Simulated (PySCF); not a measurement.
A side-by-side comparison of computed properties.

First species: CH₉NOSi₂.
SMILES: `CN([SiH3])[SiH2]O`

Second species: Cu(SMe2)(OMe), C₃H₉CuOS (singlet state).
SMILES: `C[O][Cu]<-[S](C)C`

Levels: wB97X-D/def2-SVPD for dipole moment, HOMO energy, LUMO energy, HOMO–LUMO gap, static isotropic polarisability and electronic spatial extent ⟨r²⟩ about the centre of nuclear charge; TDDFT wB97X-D/def2-SVPD for lowest singlet excitation; TDA wB97X-D/def2-SVPD for lowest triplet excitation (Tamm–Dancoff); PBE0-D3(BJ)/def2-SVP for rotational constant A and rotational constant C. Geometries: PBE0-D3(BJ)/def2-SVP. Each structure is a single optimised conformer of the isolated species, non-relativistic unless stated. Electronic properties by PySCF.

The conformers computed, where there is a choice (atom-mapped SMILES and torsion angles):
- `[CH3:1][N:2]([SiH3:3])[SiH2:4][OH:5]`: C1–N2–Si4–O5 -93°, H–O5–Si4–N2 67°

(1) Which has the higher T1 energy?

(2) Which of the two has the higher LUMO energy, and by how much?

(3) Which of the two has the higher rotational constant C, and by how much?

(4) Which has the higher HOMO–LUMO gap?

(5) Which of the two has the higher static isotropic polarisability, and by how much?

(6) Which of the two has the higher S1 energy, and by how much?

(7) Which has the higher rotational constant A?

(8) Which has the higher HOMO energy?

## Answers

(1) The first: 6.22 eV against 4.33 eV, a difference of 1.89 eV.

(2) The first: 1.75 eV against 1.16 eV, a difference of 0.59 eV.

(3) The first: 1.592 GHz against 0.869 GHz, a difference of 0.723 GHz.

(4) The first: 10.82 eV against 8.51 eV, a difference of 2.31 eV.

(5) The second: 87.2 au against 77.2 au, a difference of 10.0 au.

(6) The first: 6.45 eV against 4.52 eV, a difference of 1.93 eV.

(7) The second: 5.560 GHz against 4.459 GHz, a difference of 1.101 GHz.

(8) The second: -7.35 eV against -9.07 eV, a difference of 1.72 eV.

On the first: In wavenumbers S1 is 52100 cm⁻¹ (1 eV = 8065.54 cm⁻¹). No computed singlet falls in the visible range (750 to 380 nm, 1.65 to 3.26 eV); S1 lies 3.19 eV above its blue end.

On the second: The 15 singlets span 4.52 to 6.27 eV, and their oscillator strengths add up to 0.28. No computed singlet falls in the visible range (750 to 380 nm, 1.65 to 3.26 eV); S1 lies 1.26 eV above its blue end.

Wall times with 14 to 15 atoms in the input: TDDFT wB97X-D/def2-SVPD (2 runs), 37 to 88 s each; PBE0-D3(BJ)/def2-SVP geometry optimisation (2 runs), 95 s to 2.1 min each. They ran on one thread of Arm Neoverse V1 or Arm Neoverse V2. Each time covers all that its run computed. The hosts were shared with other jobs, which can slow a run.
